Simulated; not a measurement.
Reaction (ligand exchange at the Si–F bond): `C[Si](O)(F)[SiH3]` + NH₃ → `C[Si](N)(O)[SiH3]` + H–F

Gas-phase electronic energies from the program, PBE0-D4/def2-TZVP geometries. CCSD(T)/CBS adds triple-zeta CCSD(T) − MP2 to the extrapolated MP2 energy (def2 sets, frozen cores). This one scheme is used for every species. DFT in def2-TZVPP. B3LYP here is the variant with VWN-RPA as its local correlation; programs differ in this. Each species was taken in one conformer, which may not be the lowest.

Problem. Is it downhill or uphill in electronic energy at CCSD(T)/CBS, and by how much? (Estimate.)

Solution. The program gave: Uphill: ΔE = +89.2 kJ/mol.

Problem. What do these levels give: r2SCAN-D4, PBE0-D4, ωB97X-V, ωB97M-V, PBE, PBE0, B3LYP, MP2/def2-TZVPP, CCSD/def2-TZVPP, CCSD(T)/def2-TZVPP, MP2/def2-QZVPP, MP2/CBS(def2)? (Estimate.)

Solution. The calculation gave: r2SCAN-D4 94.8, PBE0-D4 86.6, ωB97X-V 94.4, ωB97M-V 92.9, PBE 91.6, PBE0 90.8, B3LYP 101.0, MP2/def2-TZVPP 86.8, CCSD/def2-TZVPP 92.5, CCSD(T)/def2-TZVPP 90.1, MP2/def2-QZVPP 86.7, MP2/CBS(def2) 85.9 kJ/mol.

Largest T1 diagnostic among the species: 0.012.

The D4 term adds −7.5 kJ/mol with B3LYP and −4.2 kJ/mol with PBE0; it sums over pairs of atoms, weighted by their polarisabilities, and B3LYP, whose exchange is more repulsive, gets the larger term. In def2-TZVPP, CCSD(T) changes the Hartree–Fock value by −17.3 kJ/mol (the triples alone add −2.4 kJ/mol) and MP2 changes it by −20.6 kJ/mol.

Wall-clock times of runs on species here (2 to 14 atoms): B97M-V/def2-TZVPP single point (3 runs), 0.45 to 11 s each on 2 to 4 threads; MP2/def2-QZVPP single point (2 runs), 5.5 to 25 s each on 2 to 4 threads, plus one NVIDIA H100 GPU for one of the runs. They ran on AMD EPYC 7R13 or Arm Neoverse V1 (where recorded). Some hosts and some GPUs were shared, so the times are rough. The program was a development build.
